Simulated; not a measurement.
Q: Coulomb parameter of the 4f shell of the praseodymium ion Pr2+ in the model configuration [Xe] 4f1 6p2, as a second difference U = [E(n + 0.25) + E(n - 0.25) - 2 E(n)] / (0.25)^2 with all orbitals relaxed. "Bare": the charge of the atom changes with n. "Screened": the 6p shell takes up the change at fixed total charge, which measures U(4f,4f) + U(6p,6p) - 2 U(4f,6p). Method: Dirac Kohn-Sham, LDA (Slater exchange, Perdew-Wang correlation), spin-unpolarised, spherical densities, finite nucleus; open shells are shared between the two j in proportion to 2j + 1; Fermi nuclear charge, rms radius 4.8919 fm; computed with a radial shooting solver on a logarithmic mesh with Libxc functionals. Estimate both.

A: U(bare) = 17.978 eV, U(screened by 6p) = 9.402 eV.

Timing: 5 timed runs behind this took 0.14 s of wall time each, on one thread (processor not recorded).
